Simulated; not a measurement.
The same path of BFH2O2 + H2 (8 atoms, charge 0, multiplicity 1) was run twice with different band settings. Lost on the way: B1–O2, H7–H8. Made: B1–H7, O2–H8.

All numbers below come from an electronic-structure code, RKS B3LYP-D4/6-31G*.

Relaxed end points:

```xyz
8
Properties=species:S:1:pos:R:3
B -0.165 -0.686 -0.129
O 0.027 -0.379 1.192
H -0.812 -0.243 1.656
O 0.885 -0.914 -0.957
H 1.726 -0.825 -0.487
F -1.401 -0.771 -0.633
H 0.253 2.944 1.414
H 0.297 2.203 1.364
```

```xyz
8
Properties=species:S:1:pos:R:3
B 0.126 0.372 -0.470
O 0.046 0.168 2.101
H -0.862 -0.098 1.892
O 1.279 -0.238 -0.817
H 1.186 -1.204 -0.839
F -1.019 -0.337 -0.371
H 0.086 1.559 -0.404
H -0.030 1.107 2.328
```

Common settings: climbing image yes; spring 5.0 eV/Å²; optimiser quadratic models (default); start path through a guess of the saddle point; force threshold 0.05 eV/Å; end points relaxed.

| run | movable images | iteration limit |
| --- | --- | --- |
| 1 | 9 | 58 |
| 2 | 2 | 60 |

(1) What does each run give, and how far can it be trusted?

Results:

(1) Run 1: converged after 31 iterations, highest image 2.447 eV above the first end. The profile has 2 maxima (images 6, 9) with wells between them (image 7): this band takes more than one step, which may be the mechanism or a detour left from its start path. Neighbouring images differ by up to 1.5 eV, so the band resolves the path poorly. A vibrational analysis at the climbing image gives one clearly imaginary mode, 1508i cm⁻¹: a first-order saddle point.
Run 2: converged after 21 iterations, highest image 1.437 eV above the first end. The order of the point at the top wasn't checked. A band with more images between the same ends climbed to 2.45 eV, so this one has probably stepped over the top. So few images can step over the top or miss a turn of the path.
The orbitals stay closed-shell, which can raise the energy where a bond breaks towards radicals; this wasn't checked here.

Wall times: B3LYP-D4/6-31G* relaxation (2 runs, 8 atoms), 33 to 55 s each; B3LYP-D4/6-31G* vibrational analysis, 83 s; B3LYP-D4/6-31G* path search (2 runs, 8 atoms), 1.7 to 10 min each. They ran on one thread of Intel Xeon Platinum 8259CL (Skylake/Cascade Lake). Launch command: `dft run input.yaml --threads 1 --pin off --max-ram 2048MiB --backend cpu --events-out ev --progress --plain --runs-dir out`. Each time covers all that its run computed. The hosts were shared with other jobs. The program was a development build.
